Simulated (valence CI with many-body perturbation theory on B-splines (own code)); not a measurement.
**Which ion has this spectrum?**

A relativistic CI+MBPT calculation for an atom or ion with 14 electrons gives these levels (× 10³ cm⁻¹):

```csv
J,Parity,E,g
0,even,0.00,
1,even,4652.6,1.49
2,even,4736.1,1.15
2,odd,6268.8,1.51
1,odd,6509.6,1.05
2,odd,6674.4,0.75
1,odd,7097.6,0.89
2,odd,7913.2,1.28
3,odd,7928.3,1.10
1,even,8331.3,0.45
2,even,8400.5,1.11
2,even,9456.1,1.31
3,even,9525.9,1.33
0,even,9642.6,
```

The energies are calculated, and their last digits are not significant.

Which is it?
A. Tl67+
B. Po70+
C. Bi69+
D. Pb68+

D. Pb68+, ground level (3s^2 3p1/2^2) J=0.

The calculation behind this took 3.4 min on one thread of Arm Neoverse V1. The host was shared with other jobs, which can slow a run.
